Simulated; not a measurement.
Trial structure: VH, multiplicity 3.

```xyz
2

V     -0.0462     0.0123    -0.8946
H      0.0462    -0.0123     0.8946
```
Charge 0, spin multiplicity 3.

Calculation: PBE/def2-TZVP, unrestricted.

After 4 energy evaluations the energy has fallen by 0.066 eV and the intended bonds are there. The end point (C∞v): minimum.

Final geometry:
```xyz
2

V     -0.0430     0.0114    -0.8320
H      0.0430    -0.0114     0.8320
```

At this level the state lies 0.90 eV above the end found at multiplicity 5. <S²> is 2.93 against 2.00 for a pure state, so the energy is that of a mixture of spin states. Bonds are judged by distance (1.2 times the sum of covalent radii, 1.32 for bridging hydrogen, 1.5 where pieces are held stiffly; atoms across a flat four-ring of two O, N, S or halogen bridges, and doubly bridged s-block atoms, are not joined).
